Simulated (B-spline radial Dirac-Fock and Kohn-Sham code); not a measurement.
# Widths and yields of inner-shell holes in Rf⁴⁺

System: rutherfordium as Rf⁴⁺ in the configuration 1s2 2s2 2p6 3s2 3p6 3d10 4s2 4p6 4d10 4f14 5s2 5p6 5d10 5f14 6s2 6p6 (predicted ground configuration).

The run's input, task.json:

```json
{"items": [{
  "Z": 104,
  "q": 4,
  "cfg": [[1, 0, 2], [2, 0, 2], [2, 1, 6], [3, 0, 2], [3, 1, 6], [3, 2, 10], [4, 0, 2], [4, 1, 6], [4, 2, 10], [4, 3, 14], [5, 0, 2], [5, 1, 6], [5, 2, 10], [5, 3, 14], [6, 0, 2], [6, 1, 6]],
  "A": 267,
  "rrms": 5.9532,
  "do": ["binding", "quiet", "decay"],
  "holes": ["K", "L1", "L2", "L3", "M1", "M2", "M3", "M4", "M5", "N1", "N2", "N3", "N4", "N5", "N6", "N7"]
}]}
```

Launch: `python xray_run.py task.json out`

Method: one-electron (LDA, Dirac) transition rates at Dirac-Fock energies. Computed with an atomic code on a B-spline grid.

Partial widths are in eV. Coster-Kronig decay leaves a hole in the same principal shell; its rates are the weakest part of the model, often 1.5 to 2.5 times too large and more for N holes. Holes without an open Auger channel, or with an unreliable SCF state, are not listed.

| hole | radiative | Auger | Coster-Kronig | total | fluorescence yield | lifetime (fs) |
| --- | --- | --- | --- | --- | --- | --- |
| 1s | 148 | 2.67 | 0 | 150 | 0.982 | 0.00438 |
| 2s | 4.70 | 2.43 | 11.5 | 18.6 | 0.253 | 0.0354 |
| 2p1/2 | 7.81 | 3.17 | 2.56 | 13.5 | ? | ? |
| 2p3/2 | 6.33 | 5.30 | 0 | 11.6 | 0.544 | 0.0566 |
| 3s | 0.256 | 1.96 | 19.3 | 21.5 | 0.0119 | 0.0306 |
| 3p1/2 | 0.258 | 2.04 | 15.0 | 17.3 | 0.0150 | 0.0382 |
| 3p3/2 | 0.292 | 3.21 | 9.60 | 13.1 | 0.0223 | 0.0503 |
| 3d3/2 | 0.415 | 4.46 | 0.560 | 5.43 | 0.0764 | 0.121 |
| 3d5/2 | 0.376 | 4.83 | 0 | 5.21 | 0.0722 | 0.126 |
| 4s | 0.0193 | 0.703 | 12.9 | 13.7 | 0.00141 | 0.0482 |
| 4p1/2 | 0.0223 | 0.751 | 12.4 | 13.1 | 0.00170 | 0.0501 |
| 4p3/2 | 0.0142 | 0.891 | 9.33 | 10.2 | 0.00139 | 0.0643 |
| 4d3/2 | 0.0106 | 1.05 | 4.62 | 5.68 | 0.00187 | 0.116 |
| 4d5/2 | 0.00834 | 1.19 | 5.15 | 6.35 | 0.00131 | 0.104 |
| 4f5/2 | 0.000363 | 1.11 | 0 | 1.11 | 0.000327 | 0.593 |
| 4f7/2 | 0.000316 | 1.18 | 0 | 1.18 | 0.000268 | 0.558 |

**Question.** What are the fluorescence yield and the lifetime of the 2p1/2 hole?

**Answer.** The yield is the radiative width over the total, 0.577, and the lifetime is ħ/Γ = 0.0486 fs.
